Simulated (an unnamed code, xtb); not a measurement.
## C4H7Ga: which of two structures lies lower

We compare a, a singlet given by its coordinates, with b, `C#[C][Ga]([CH3])[CH3]`, a singlet. Both are isolated molecules in the gas phase, relaxed with B3LYP-D3(BJ)/def2-SVP.

a (Å):

```xyz
12

C    -0.1077   -0.5444    0.4178
C    -1.0490   -1.6550   -0.1577
C    -1.8854   -0.5597   -0.8632
C    -1.1736    0.5190   -0.0109
Ga    0.1586   -0.6662    2.4517
H    -1.6327   -2.1883    0.6183
H     0.8158   -0.4513   -0.1772
H    -0.5834   -2.4212   -0.7971
H    -1.6253   -0.4728   -1.9298
H    -2.9828   -0.6282   -0.7797
H    -1.8081    0.8738    0.8250
H    -0.8029    1.4118   -0.5383
```

Close contacts (Å): C1–C2 1.57, C1–C4 1.57, C1–Ga5 2.05, C2–C3 1.55, C3–C4 1.55, C1–H7 1.10, C2–H6 1.11, C2–H8 1.10, C3–H9 1.10, C3–H10 1.10, C4–H11 1.11, C4–H12 1.10.

b (Å):

```xyz
12

C    -2.1909   -2.2692    2.1945
C    -1.7374   -1.5900    1.2858
C     0.2109   -1.4173   -1.4112
C    -1.5805    1.3785   -0.2203
Ga   -1.0168   -0.5125   -0.1575
H    -2.5898   -2.8668    2.9943
H     0.5200   -0.7690   -2.2442
H     1.1130   -1.7477   -0.8692
H    -0.2665   -2.3228   -1.8200
H    -1.3277    1.8765    0.7303
H    -2.6764    1.4359   -0.3299
H    -1.1135    1.9333   -1.0472
```

Quicker runs give these differences E(b) − E(a): GFN2-xTB +47.6 kcal/mol; HF/STO-3G −7.8 kcal/mol (at GFN2-xTB geometries); r2SCAN-D4/def2-SVP +2.3 kcal/mol (at GFN2-xTB geometries).

Q: Estimate E(b) − E(a) at the level CCSD(T)/def2-SVP + ΔMP2/def2-TZVPP.

A: Not settled: CCSD(T)/def2-SVP + ΔMP2/def2-TZVPP gives E(b) − E(a) = −6.3 kcal/mol, but this leans on the basis-set step: CCSD(T) alone gives +1.0 kcal/mol.

The same difference at several levels:

```
                             level               geometry  E(b) − E(a) (kcal/mol)  departure from the last row (kcal/mol)  job, with rough time for the two
                          GFN2-xTB               GFN2-xTB                     +47.6                                   +53.9                      optimisation
                         HF/STO-3G               GFN2-xTB                      −7.8                                    −1.5               single point, 2.2 s
                r2SCAN-D4/def2-SVP               GFN2-xTB                      +2.3                                    +8.7               single point, 4.4 s
             B3LYP-D3(BJ)/def2-SVP  B3LYP-D3(BJ)/def2-SVP                      +7.2                                   +13.5                optimisation, 63 s
                       HF/def2-SVP  B3LYP-D3(BJ)/def2-SVP                      −3.0                                    +3.3           part of the CCSD(T) run
                      MP2/def2-SVP  B3LYP-D3(BJ)/def2-SVP                      −3.2                                    +3.1           part of the CCSD(T) run
                  CCSD(T)/def2-SVP  B3LYP-D3(BJ)/def2-SVP                      +1.0                                    +7.3                      single point
CCSD(T)/def2-SVP + ΔMP2/def2-TZVPP  B3LYP-D3(BJ)/def2-SVP                      −6.3                                                        single point, 64 s
```

GFN2-xTB, r2SCAN-D4/def2-SVP, B3LYP-D3(BJ)/def2-SVP, CCSD(T)/def2-SVP put the two in the other order. The largest departure from CCSD(T)/def2-SVP + ΔMP2/def2-TZVPP is that of GFN2-xTB, 53.9 kcal/mol. The last row adds to CCSD(T) the change of the MP2 difference between the two basis sets, here −7.3 kcal/mol, a large step that makes the value less sure.

With thermal terms from frequencies at re-optimised GFN2-xTB minima (ideal gas, soft modes damped towards free rotors, one conformer each, 298.15 K, 1 atm): on the last row, ΔE + ΔZPE = −13.5, ΔH = −11.3, ΔG = −15.9 kcal/mol.

The correlated steps freeze 13 core orbitals; the filled d shell of Ga is correlated, in a basis made for valence electrons. Run with the unnamed code, xtb 6.7.1; the last row on 2 threads of Intel(R) Xeon(R) Processor @ 2.70GHz on a shared host.
